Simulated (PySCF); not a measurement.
An unknown gives this computed stick spectrum. Method used: TDDFT B3LYP/def2-SVPD, vertical, gas phase, core orbitals frozen in the response (PySCF). Geometries: GFN2-xTB, one conformer each.

```json
{"state": "S1", "E (eV)": "5.57", "f": "0.0029", "main configurations (H = HOMO, L = LUMO)": "H→L+1 (97%)"}
{"state": "S2", "E (eV)": "5.83", "f": "0.675", "main configurations (H = HOMO, L = LUMO)": "H→L (97%)"}
{"state": "S3", "E (eV)": "6.12", "f": "0.0001", "main configurations (H = HOMO, L = LUMO)": "H→L+2 (96%)"}
{"state": "S4", "E (eV)": "6.77", "f": "0.0023", "main configurations (H = HOMO, L = LUMO)": "H-1→L (82%), H→L+4 (18%)"}
{"state": "S5", "E (eV)": "6.86", "f": "0.011", "main configurations (H = HOMO, L = LUMO)": "H→L+3 (95%)"}
{"state": "S6", "E (eV)": "7.47", "f": "0.0000", "main configurations (H = HOMO, L = LUMO)": "H-1→L+1 (87%)"}
{"state": "S7", "E (eV)": "7.93", "f": "0.0003", "main configurations (H = HOMO, L = LUMO)": "H→L+5 (92%)"}
{"state": "S8", "E (eV)": "8.05", "f": "0.0024", "main configurations (H = HOMO, L = LUMO)": "H-2→L (91%)"}
```

Question: Which candidate is it? All have the formula C4HF5.
A. `F/C=C(\F)C(F)=C(F)F`
B. `FC1=C(F)C(F)(F)[C@@H]1F`
C. `FC1=C(C(F)(F)F)[C@H]1F`

Answer: A. Its S1, at 5.57 eV, is the lowest among the candidates; the nearest of the others has S1 at 6.57 eV. S1 is HOMO→LUMO+1 (97%). Löwdin shares by element: HOMO carbon 69% (atoms not listed hold the other 31%); LUMO carbon 73% (atoms not listed hold the other 27%). At the same level the other candidates give, for their lowest levels:
- `FC1=C(F)C(F)(F)[C@@H]1F`: 7.09 eV (f 0.026); 7.16 eV (f 0.009); 7.59 eV (f 0.201); 8.23 eV (f 0.004); 8.25 eV (f 0.019); T1 4.76 eV; HOMO -8.68, LUMO -1.12 eV
- `FC1=C(C(F)(F)F)[C@H]1F`: 6.57 eV (f 0.004); 7.14 eV (f 0.088); 7.57 eV (f 0.034); 7.74 eV (f 0.027); 8.23 eV (f 0.089); T1 4.86 eV; HOMO -9.08, LUMO -1.45 eV

Shape of the structure used: `[F:1]/[CH:2]=[C:3](\[F:4])[C:5]([F:6])=[C:7]([F:8])[F:9]`: C2–C3–C5–F6 0°.
Triplets come from the Tamm–Dancoff approximation.

Run times: 3 timed runs behind this (TDDFT B3LYP/def2-SVPD; inputs of 10 atoms) needed 34 to 68 s of wall time each, on one thread of various Arm Neoverse and Intel Xeon processors. The hosts were shared, so the times are rough.
